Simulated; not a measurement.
The gradient vanishes at this geometry of W(O)Cl4 (point group Cs).

```xyz
6

W      0.0954    -0.1086    -0.2098
O      1.5238    -0.4133    -1.0170
Cl     0.5045    -0.2155     2.1668
Cl    -1.3491     0.7965    -1.7346
Cl    -1.0399    -2.0910    -0.0986
Cl     0.2652     2.0319     0.8934
```
Charge 0, spin multiplicity 3.

Question: Minimum or saddle, according to PBE0/def2-TZVP with def2 ECPs, unrestricted?

Answer: Minimum. Modes (cm⁻¹): 58, 122, 122, 136, 182, 216 (the lowest ones). At this point <S²> = 2.01. Spin–orbit coupling is left out, which matters for heavy atoms. The multiplicity was held at 3; other spin states were not compared, and one may lie lower.
